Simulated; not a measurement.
Results of a calculation; reference values are marked as such.
Cf, configuration [Rn] 5f10 7s2. Code: a radial shooting solver on a logarithmic mesh with Libxc functionals. Model: Dirac Kohn-Sham, LDA (Slater exchange, Perdew-Wang correlation), spin-unpolarised, spherical densities, finite nucleus; open shells fill j = l - 1/2 first; Fermi nuclear charge, rms radius 5.84 fm (estimated from 0.836 A^(1/3) + 0.57 fm).

Radial electron density D(r) = 4 pi r^2 rho(r):

r (bohr),D(r) (e/bohr)
0.0008282,25.68
0.001141,38.05
0.001583,55.43
0.00218,77.32
0.003003,103.1
0.004135,129.5
0.005695,150.2
0.007842,158.0
0.01089,150.2
0.01499,138.2
0.02065,144.2
0.02843,174.1
0.03916,192.5
0.05392,169.8
0.07426,159.6
0.1031,188.9
0.142,157.7
0.1955,122.2
0.2692,140.6
0.3708,89.60
0.5106,50.12
0.7088,43.50
0.9761,26.16
1.344,14.54
1.851,6.534
2.549,2.191
3.511,0.8989
4.873,0.3701
6.711,0.08239
9.242,0.006912
12.73,0.0001680

D(r) has 4 maxima, at r = 0.00778, 0.0382, 0.108, 0.263 bohr, and minima at 0.0165, 0.0675, 0.189 bohr, inside which lie 2.11, 10.81, 30.25 electrons.

Cost: the run behind this needed 0.27 s on one thread (processor not recorded).
